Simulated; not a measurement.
Process, species as SMILES: C[SiH](Cl)N[SiH3] + N (NH3) + 2 [SiH4] (SiH4) → C[SiH3] [methylsilane] + 2 N[SiH3] + [SiH3]Cl [chlorosilane]
Structures are relaxed separately at B3LYP-D3(BJ)/def2-TZVP, one conformer each, not searched for the lowest.

Property: bond separation energy (electronic energy difference), in kcal/mol. Cores are frozen in the correlated levels unless marked. Spin-orbit coupling is left out. Non-relativistic. Basis-set limits of correlation are two-point, X^-3; Hartree-Fock from the larger set. The bracket is a focal-point correction in the basis named.

| level | program | bond separation energy (kcal/mol) |
|---|---|---|
| HF/6-31G | unnamed code | 10.7 |
| HF/6-31G* | unnamed code | 9.0 |
| HF/aug-cc-pV(T+d)Z | unnamed code | 7.4 |
| SVWN5/def2-TZVPD | unnamed code | 11.6 |
| PBE-D4/def2-TZVPD | unnamed code + dftd4 | 11.8 |
| revPBE/def2-TZVPD | unnamed code | 8.5 |
| r2SCAN/def2-TZVPD | unnamed code | 10.7 |
| PBE0-D3(BJ)/def2-TZVPD | unnamed code + dftd3 | 11.3 |
| LC-wPBE-D3(BJ)/def2-TZVPD | unnamed code + dftd3 | 11.4 |
| B2GP-PLYP-D4/def2-TZVPD | unnamed code + dftd4 | 11.3 |
| MP2/6-31G | unnamed code | 13.1 |
| MP2/cc-pV(T+d)Z | unnamed code | 11.6 |
| MP2/cc-pwCVTZ | unnamed code | 11.5 |
| RI-MP2/CBS(cc-pV(T+d)Z,cc-pV(Q+d)Z) | unnamed code | 11.1 |
| SCS-MP2/aug-cc-pV(D+d)Z | unnamed code | 12.7 |
| CCSD/aug-cc-pV(T+d)Z | unnamed code | 11.3 |
| CCSD/cc-pV(T+d)Z | unnamed code | 10.8 |
| CCSD(T)/STO-3G | unnamed code | 17.8 |
| CCSD(T)/6-31G* | unnamed code | 13.5 |
| CCSD(T)/cc-pwCVTZ | unnamed code | 11.5 |
| RI-MP2/CBS(cc-pV(T+d)Z,cc-pV(Q+d)Z)+[CCSD(T)-MP2]/cc-pV(T+d)Z | unnamed code | 11.1 |
